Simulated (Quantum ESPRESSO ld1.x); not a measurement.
Q: These are the eigenvalues of the occupied orbitals of an atom or ion with whole-number occupations (hartree). All-electron calculation, Dirac Kohn-Sham, PBEsol, spin-unpolarised, spherical densities, point nucleus. Program: ld1.x of Quantum ESPRESSO 7.5.

| orbital | eigenvalue |
|---|---|
| 1s1/2 | -4850.25 |
| 2s1/2 | -924.821 |
| 2p1/2 | -892.920 |
| 2p3/2 | -709.173 |
| 3s1/2 | -237.669 |
| 3p1/2 | -223.238 |
| 3p3/2 | -180.307 |
| 3d3/2 | -158.081 |
| 3d5/2 | -149.656 |
| 4s1/2 | -62.7130 |
| 4p1/2 | -56.1268 |
| 4p3/2 | -44.6334 |
| 4d3/2 | -34.3457 |
| 4d5/2 | -32.2758 |
| 4f5/2 | -18.7204 |
| 4f7/2 | -18.1572 |
| 5s1/2 | -14.5945 |
| 5p1/2 | -11.9393 |
| 5p3/2 | -9.04387 |
| 5d3/2 | -5.19256 |
| 5d5/2 | -4.76293 |
| 6s1/2 | -2.50462 |
| 6p1/2 | -1.73116 |
| 6p3/2 | -1.28298 |
| 5f5/2 | -0.66288 |
| 5f7/2 | -0.60927 |

Which element is it, and in what charge state? The configuration may be excited. Open shells, if any, fill j = l - 1/2 first.

A: Z = 97, berkelium, charge +2: Bk2+ in [Rn] 5f9. The list shows which subshells hold electrons but not how many an open one holds; the 1s level, -4850.2 hartree, gives Z - s = 98.5 by -(Z - s)^2/2, which with screening and relativity narrows Z to a few neighbours, and the depths of the outer levels then fix element, charge and occupations together.

The run behind this took 1.3 s of wall time on one thread (processor not recorded).
